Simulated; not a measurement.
Values are calculated unless marked as measured or tabulated.
Exchange energies: the exact (Fock) value of the Kohn-Sham orbitals and density-functional approximations, as 100 (|E| - |E exact|)/|E exact|, negative where the magnitude is too small. Species: C3+ [He] 2s1; O+ [He] 2s2 2p3; No+ [Rn] 5f14 7s1. Level of theory: non-relativistic Kohn-Sham, r2SCAN, spin-polarised, spherical densities, point nucleus; meta-GGA in the generalised Kohn-Sham scheme (a radial shooting solver on a logarithmic mesh with Libxc functionals). Every spin shell is full or empty, so the densities are truly spherical. Functionals are evaluated on that one density, not self-consistently.

functional            C3+        O+       No+
exact (hartree)  -3.94907  -7.90295  -511.714
LDA                -13.35    -10.43     -3.37
PBEsol              -5.63     -4.45     -1.59
revPBE              -0.01     -0.03     -0.23
AM05               -10.42     -8.59     -3.21
EV93                +4.34     +2.78     -0.54
revTPSS             +0.22     -0.11     -0.85
SCAN                -0.11     +0.06     +0.02
Tao-Mo              +0.47     +0.21     -0.80

Cost: 3 timed runs behind this took 0.07 to 0.3 s of wall time each, on one thread (processor not recorded).
